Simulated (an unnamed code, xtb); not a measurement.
## Isomers of C2H6GaNS in order of energy

4 gas-phase structures of C2H6GaNS, from a drawn sample of its isomers (lower ones may exist). Each was relaxed with GFN2-xTB:

A. the triplet with the links of `C[N]1C[S][GaH]1`
B. `C[N]1C[S][GaH]1`, a singlet
C. a singlet given by its coordinates
D. a singlet given by its coordinates

C (Å):

```xyz
11

C     0.0885   -1.0984    1.0553
C     0.2138   -1.1432   -0.2596
Ga    0.6367    1.9009    0.6128
N    -0.7953    2.3462   -0.4191
S     0.4224    0.2581    2.1301
H    -0.2291   -1.9603    1.6238
H     0.5391   -0.2820   -0.8388
H    -0.0098   -2.0432   -0.8078
H    -0.8599    3.1645   -1.0091
H    -1.7303    1.9838   -0.2680
H     1.9440    2.7088    0.3683
```

Close contacts (Å): C1–C2 1.32, C1–S5 1.76, Ga3–N4 1.82, Ga3–S5 2.25, C1–H6 1.08, C2–H7 1.09, C2–H8 1.08, Ga3–H11 1.56, N4–H9 1.01, N4–H10 1.01.

D (Å):

```xyz
11

C    -1.0874   -0.2332    0.7741
C     1.1947    0.5041    0.2313
Ga    2.3357    0.4752   -1.6495
N     0.0166   -0.2802   -0.1616
S    -0.4726    0.0152   -1.7767
H    -0.7457   -0.6628    1.7172
H    -1.4408    0.7888    0.9660
H    -1.9169   -0.8296    0.3923
H     0.8660    1.4973    0.6080
H     1.6106   -0.0159    1.1120
H    -0.3602   -1.2588   -2.2130
```

Close contacts (Å): C1–N4 1.45, C2–Ga3 2.20, C2–N4 1.47, Ga3–S5 2.85, N4–S5 1.71, C1–H6 1.09, C1–H7 1.10, C1–H8 1.09, C2–H9 1.11, C2–H10 1.10, S5–H11 1.35.

Problem. Estimate their order in r2SCAN-D4/def2-SVP energy at these geometries, lowest first.

Solution. Calculated order at r2SCAN-D4/def2-SVP: B (0.0), C (1.4), D (48.6), A (56.1) kcal/mol. CCSD(T)/def2-SVP + ΔMP2/def2-TZVPP after further relaxation puts C lowest instead.

Energies above the lowest of each column, in kcal/mol; the last columns are at B3LYP-D3(BJ)/def2-SVP geometries and were run for some of them only (a dash: not run or not comparable):

| structure | GFN2-xTB | HF/STO-3G | r2SCAN-D4/def2-SVP | B3LYP-D3(BJ)/def2-SVP | CCSD(T)/def2-SVP + ΔMP2/def2-TZVPP |
| --- | --- | --- | --- | --- | --- |
| B | 0.0 | 23.3 | 0.0 | 4.3 | 7.5 |
| C | 9.3 | 55.6 | 1.4 | 0.0 | 0.0 |
| D | 19.6 | 112.6 | 48.6 | 43.0 | 53.2 |
| A | – | 0.0 | 56.1 | – | – |

CCSD(T)/def2-SVP + ΔMP2/def2-TZVPP puts C lowest of those it was run on; GFN2-xTB picks B, HF/STO-3G picks A, r2SCAN-D4/def2-SVP picks B. CCSD(T)/def2-SVP + ΔMP2/def2-TZVPP orders those it was run on as C (0.0), B (7.5), D (53.2) kcal/mol. Frequencies (GFN2-xTB) were run for B, C, D alone. The ΔMP2 step shifts differences by up to 3.2 kcal/mol, which makes them less sure. GFN2-xTB has no spin polarisation and isn't compared across spin states. Open shells are spin-unrestricted. ΔMP2 is the change of the MP2 energy from the smaller to the larger basis.

Programs: unnamed code, xtb 6.7.1.

Wall times with 11 atoms in the input: unnamed code (17 runs), 1.9 s to 3.6 min each. They ran on 2 threads of AMD EPYC (Zen 3). The times give a sense of scale. The hosts were shared, so the times are rough. The unnamed code was a development build.
